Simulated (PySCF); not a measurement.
Isomers of C2H4Si. Gas-phase values, no solvent. Strings in code marks are SMILES.

The S1 excitation (TDA) from two functionals at the same geometries (ωB97X-D3(BJ)/def2-TZVP), both in PySCF: PBE-D3(BJ)/def2-TZVP and ωB97X-D3(BJ)/def2-TZVP. Excitations are Tamm–Dancoff values on a coarser integration grid. The basis has no diffuse functions, so Rydberg states are missing or too high.

```
species        PBE-D3(BJ)/def2-TZVP (eV)  ωB97X-D3(BJ)/def2-TZVP (eV)
-------------  -------------------------  ---------------------------
`C#C[SiH3]`                         6.09                         6.16
`C1[SiH2]C=1`                       5.34                         5.60
`C=C=[SiH2]`                        3.71                         3.85
```

Over these rows, drawn at random from the members with no instability flagged (it was tested for open shells, ions and some series alone), PBE minus ωB97X-D3(BJ): mean -0.16 eV, from -0.26 eV to -0.07 eV.
